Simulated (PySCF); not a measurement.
A species of formula C2H8BNO has this rotational fingerprint, computed with PBE0-D3(BJ)/def2-SVP geometry optimisation, gas phase in PySCF 2.14.0:

- Rotational constants: A = 6959, B = 6648, C = 3884 MHz
- Dipole components: |μa| = 2.56 D, |μb| = 3.64 D, |μc| = 0.02 D
- Inertial defect: -18.51 u·Å²
- κ: 0.80

Question: Which structure is it? (One computed conformer of each.)
A. `[B@@H-]1(CCO1)[NH3+]`
B. `[CH2:1]=[CH:2][B@@H-:3]([NH3+:4])[OH:5]` with C1–C2–B3–N4 -2°, C2–B3–O5–H -12°
C. `[CH3:1][NH:2][B:3]([CH3:4])[OH:5]` with C1–N2–B3–C4 0°, N2–B3–O5–H 180°
D. `[CH2:1]=[CH:2][O:3][BH2-:4][NH3+:5]` with C1–C2–O3–B4 -157°, C2–O3–B4–N5 87°
E. `[BH2-:1]1[CH2:2][O:3][CH2:4][NH2+:5]1` with N5–B1–C2–O3 -7°, B1–C2–O3–C4 34°, C2–O3–C4–N5 -48°, O3–C4–N5–B1 40°

Answer: E. It is [BH2-]1COC[NH2+]1, an asymmetric top, point group C1. The candidates at the same level (rigid rotor, commonest isotopes):

```json
{"SMILES": "C=CO[BH2-][NH3+]", "A (MHz)": "12053", "B (MHz)": "2689", "C (MHz)": "2453", "μa (D)": "3.66", "μb (D)": "4.51", "μc (D)": "0.38", "Δ (u·Å²)": "-23.89", "point group": "C1", "rotor": "near-prolate asymmetric top"}
{"SMILES": "[BH2-]1COC[NH2+]1", "A (MHz)": "6959", "B (MHz)": "6648", "C (MHz)": "3884", "μa (D)": "2.56", "μb (D)": "3.64", "μc (D)": "0.02", "Δ (u·Å²)": "-18.51", "point group": "C1", "rotor": "asymmetric top"}
{"SMILES": "CNB(C)O", "A (MHz)": "7629", "B (MHz)": "3662", "C (MHz)": "2554", "μa (D)": "0.25", "μb (D)": "0.67", "μc (D)": "0.00", "Δ (u·Å²)": "-6.34", "point group": "Cs", "rotor": "asymmetric top"}
{"SMILES": "[NH3+][B@H-]1CCO1", "A (MHz)": "8919", "B (MHz)": "4290", "C (MHz)": "3503", "μa (D)": "4.44", "μb (D)": "1.31", "μc (D)": "2.64", "Δ (u·Å²)": "-30.19", "point group": "C1", "rotor": "asymmetric top"}
{"SMILES": "C=C[B@@H-]([NH3+])O", "A (MHz)": "6965", "B (MHz)": "3718", "C (MHz)": "2725", "μa (D)": "0.32", "μb (D)": "4.01", "μc (D)": "2.00", "Δ (u·Å²)": "-23.00", "point group": "C1", "rotor": "asymmetric top"}
```

`C=CO[BH2-][NH3+]` has A 73 % too high; `C=C[B@@H-]([NH3+])O` has B 44 % too low; `CNB(C)O` has B 45 % too low; `[NH3+][B@H-]1CCO1` has B 35 % too low. No structure here is proved a minimum.

Run times: 5 timed runs behind this (PBE0-D3(BJ)/def2-SVP geometry optimisation; inputs of 13 atoms) needed 21 to 43 s of wall time each (median 34 s), on one thread of various Arm Neoverse and Intel Xeon processors. The hosts were shared with other jobs.
